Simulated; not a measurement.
Born–Oppenheimer molecular dynamics of C₃H₇FOSSi (14 atoms, charge 0, multiplicity 1). It goes on from the last frame of an earlier run, with new velocities.

All numbers below come from an electronic-structure code, RKS PBE-D4/STO-3G.

```yaml
ensemble: NVT, Nosé–Hoover chain
time_step: 0.5 fs
steps_asked: 94
set_temperature: 700 K
thermostat: time constant 3 fs, chain length 1
seed: 670076
```

First frame:

```xyz
14
Properties=species:S:1:pos:R:3
F -0.734 -1.608 1.396
C -0.036 -1.002 0.341
Si 1.859 -1.465 0.746
C -0.332 0.578 0.276
O -1.807 0.856 0.033
C -1.642 1.865 -1.021
S 0.243 1.594 -1.135
H -0.429 -1.498 -0.609
H 2.141 -1.396 2.163
H 2.828 -0.493 0.168
H 2.106 -2.751 0.135
H 0.007 1.145 1.249
H -1.999 2.917 -0.668
H -2.226 1.551 -1.918
```

(1) What does the run give?

(2) What happens to the structure?

(3) How do temperature and energy run in time?

Answers

(1) The run went to its last step.

```json
{"steps done": "94", "time covered": "47 fs", "mean temperature over the second half": "714 K", "spread of the potential energy over the second half": "12.3 meV per atom", "mean potential energy of the second half above the start": "31.1 meV per atom"}
```

The conserved energy stayed within 0.44 meV per atom of its start (net change 0.23 meV per atom), so the integration is sound. A run of 0.047 ps of so small a system gives no equilibrium averages. Limits of this set-up: minimal basis.

(2) The same pairs are bonded in the first frame and the last. Pairs count as bonded within 1.25 times the sum of covalent radii (0.12 Å more for H–H). The details hang on the random start.

(3) 
| time (fs) | T (K) | potential energy less start (eV) | conserved less start (meV/atom) |
| --- | --- | --- | --- |
| 0.0 | 700 | 0.000 | 0.00 |
| 2.0 | 563 | 0.239 | 0.21 |
| 4.0 | 579 | 0.368 | 0.23 |
| 6.0 | 797 | 0.357 | 0.13 |
| 8.0 | 833 | 0.574 | 0.24 |
| 10.0 | 721 | 0.824 | 0.43 |
| 12.0 | 777 | 0.742 | 0.23 |
| 14.0 | 696 | 0.786 | 0.27 |
| 16.0 | 578 | 0.910 | 0.37 |
| 18.0 | 754 | 0.699 | 0.36 |
| 20.0 | 963 | 0.336 | 0.05 |
| 22.0 | 635 | 0.503 | 0.33 |
| 24.0 | 567 | 0.397 | 0.21 |
| 26.0 | 624 | 0.233 | 0.06 |
| 28.0 | 580 | 0.334 | 0.27 |
| 30.0 | 737 | 0.248 | 0.18 |
| 32.0 | 866 | 0.190 | 0.16 |
| 34.0 | 720 | 0.343 | 0.23 |
| 36.0 | 590 | 0.452 | 0.21 |
| 38.0 | 580 | 0.497 | 0.19 |
| 40.0 | 632 | 0.585 | 0.20 |
| 42.0 | 713 | 0.738 | 0.36 |
| 44.0 | 916 | 0.711 | 0.41 |
| 46.0 | 1014 | 0.498 | 0.24 |

Run time: 4.7 min on 1 thread of Arm Neoverse V1, with other jobs on the host, peak memory 0.078 GiB.
